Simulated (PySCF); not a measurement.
**Vertical ionisation of several complexes**

Computed with PySCF 2.14.0, PBE0, def2-SVP on the ligands and scalar-relativistic core potentials on the metal (def2; Stuttgart 1997 for actinides; CRENBL for Ra), no spin-orbit coupling, vacuum. One electron is taken off at the relaxed geometry; the lower of the one or two spin states computed is given. Charges are Mulliken's.

| compound | state | point group | M–first ligand (Å) | ionisation energy (eV) | −ε(HOMO) (eV) | state after | change of charge on M (e) | spin on M after (e) |
| --- | --- | --- | --- | --- | --- | --- | --- | --- |
| [Pb(CN)2]2+ | singlet | D∞h | 2.056 | 23.56 | 21.74 | doublet | 0.17 | -0.07 |
| [PbF2]2+ | singlet | D∞h | 1.938 | 29.09 | 26.29 | doublet | 0.38 | -0.09 |
| [Hg(H2O)3]2+ | singlet | D3 | 2.184 | 22.10 | 19.89 | doublet | 0.18 | 0.02 |
| [Hg(MeCN)]2+ | singlet | C3v | 2.002 | 22.81 | 20.45 | doublet | 0.22 | 0.00 |
| [No(NH3)]2+ | singlet | C3v | 2.431 | 22.73 | 19.66 | doublet | 0.48 | 0.41 |

Question: What follows for compound [Hf(SH)2]2+, state singlet, point group C2, nearly C2v, M–first ligand (Å) 2.300?

Answer: ionisation energy (eV): 20.94, −ε(HOMO) (eV): 18.83, state after: doublet, change of charge on M (e): 0.31, spin on M after (e): -0.02.

One start shape was tried for each compound. Distances are means of the shortest metal–ligand contacts. Open shells may have lower solutions than those found. Unstable modes were found for [Hg(H2O)3]2+. Ligands: MeCN acetonitrile. Where the spin on M lies well between 0 and 1 the hole is shared, which such functionals overdo.

Timing: 20 timed runs behind this (inputs of 3 to 10 atoms) needed 0.7 s to 1.9 min of wall time each (median 8.6 s), on 2 threads of various AMD EPYC, Arm Neoverse and Intel Xeon processors. The hosts were shared with other jobs, which can slow a run.
